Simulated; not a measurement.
Reactions of ClH₂NbO₃ (`[O]=[Nb]([OH])([OH])[Cl]`).

Calculated with an electronic-structure code (gas phase, PBE0-D4/def2-TZVP geometries, no zero-point term in ΔE). CCSD(T)/CBS adds triple-zeta CCSD(T) − MP2 to the extrapolated MP2 energy (def2 sets, frozen cores). This one scheme is used for every species. Functionals use def2-TZVPP. def2 core potentials past Kr. For Nb outer-core shells are correlated without core-valence functions, which leaves a few kJ/mol of doubt a bond. Each species was taken in one conformer, which may not be the lowest.

```csv
reaction,r2SCAN-D4 (kJ/mol),B97M-V (kJ/mol),MP2/CBS(def2) (kJ/mol),RPA@PBE/def2-TZVPP (kJ/mol)
`[O]=[Nb]([OH])([OH])[Cl]` + H–F → `[O]=[Nb]([OH])([OH])[F]` + HCl,-11,-12,12,-8
`[O]=[Nb]([OH])([OH])[Cl]` + NH₃ → `[NH2][Nb](=[O])([OH])[Cl]` + H₂O,58,61,47,52
`[O]=[Nb]([OH])([OH])[Cl]` + NH₃ → `[NH2][Nb](=[O])([OH])[OH]` + HCl,108,112,109,98
`[O]=[Nb]([OH])([OH])[Cl]` + HCl → `[O]=[Nb]([OH])([Cl])[Cl]` + H₂O,-23,-25,-38,-21
`[O]=[Nb]([OH])([OH])[Cl]` + H₂O → `[O]=[Nb]([OH])([OH])[OH]` + HCl,33,35,46,29
`[O]=[Nb]([OH])([OH])[Cl]` + H–F → `[O]=[Nb]([OH])([F])[Cl]` + H₂O,-35,-38,-25,-29
`[O]=[Nb]([OH])([OH])[Cl]` + CH₄ → `[CH3][Nb](=[O])([OH])[OH]` + HCl,188,191,189,172
```

(1) Give the CCSD(T)/CBS values in the same order. (Estimate.)

Largest T1 diagnostic: 0.022, for `[O]=[Nb]([OH])([OH])[OH]`.

Results:

(1) Computed: 1, 49, 101, -27, 36, -27, 177 kJ/mol.

Wall times of runs on species here (2 to 10 atoms): PBE0-D4/def2-TZVPP single point (13 runs), 0.15 to 9 s each on 2 to 4 threads; PBE0-D4/def2-TZVP vibrational analysis (12 runs), 0.8 s to 3.2 min each on 2 to 4 threads, plus one NVIDIA H100 GPU for one of the runs. They ran on various AMD EPYC, Arm Neoverse and Intel Xeon processors (where recorded). Some hosts and some GPUs were shared, so the times are rough. The program was a development build.
